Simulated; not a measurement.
Someone proposes this structure and relaxes it. H8O3Si3 (intended: SMILES O[SiH2][Si](O)(O)[SiH3]), torsions set: O1-Si2-Si3-Si6 = 60 deg, H7-O1-Si2-Si3 = -60 deg, Si2-Si3-O4-H10 = 0 deg.

```xyz
14

O     -1.1181    -2.2560     0.5168
Si    -0.5949    -0.8745     1.3901
Si     0.7973     0.3253     0.1219
O      2.1516    -0.6391    -0.3037
O      1.3263     1.7068     0.9930
Si    -0.2760     0.9661    -1.7287
H     -1.5724    -1.8890    -0.2831
H      0.0991    -1.2973     2.6156
H     -1.7592    -0.0488     1.7425
H      1.9819    -1.5144     0.1272
H      0.4969     2.2069     1.2001
H     -1.4352     1.7901    -1.3558
H     -0.7333    -0.2246    -2.4601
H      0.6361     1.7483    -2.5760
```
Charge 0, spin multiplicity 1.

Calculation: PBE0/def2-TZVP, restricted as run.

After 42 energy evaluations the energy has fallen by 14.7 kcal/mol and the intended bonds are there. The end point (C1): minimum. The set torsions now read 47, -44, -58°.

Final geometry:
Distances (Å): O1–Si2 1.654, O1–H7 0.958, Si2–Si3 2.369, Si2–H8 1.488, Si2–H9 1.497, Si3–O4 1.645, Si3–O5 1.657, Si3–Si6 2.354, O4–H10 0.959, O5–H11 0.959, Si6–H12 1.491, Si6–H13 1.492, Si6–H14 1.487; angles (°): Si2–O1–H7 117.8, O1–Si2–Si3 112.8, O1–Si2–H8 105.6, O1–Si2–H9 111.3, Si3–Si2–H8 111.3, Si3–Si2–H9 108.4, H8–Si2–H9 107.2, Si2–Si3–O4 112.6, Si2–Si3–O5 108.7, Si2–Si3–Si6 111.5, O4–Si3–O5 107.3, O4–Si3–Si6 104.4, O5–Si3–Si6 112.3, Si3–O4–H10 117.6, Si3–O5–H11 118.0, Si3–Si6–H12 109.3, Si3–Si6–H13 109.8, Si3–Si6–H14 112.9, H12–Si6–H13 107.2, H12–Si6–H14 108.8, H13–Si6–H14 108.7.

Another start of this set ends 2.40 kcal/mol lower at this level (same bonds; that end against this one: another conformation, O–Si–Si–Si torsions 134° against 47°; C1). Bonds are judged by distance (1.2 times the sum of covalent radii, 1.32 for bridging hydrogen, 1.5 where pieces are held stiffly; atoms across a flat four-ring of two O, N, S or halogen bridges, and doubly bridged s-block atoms, are not joined).
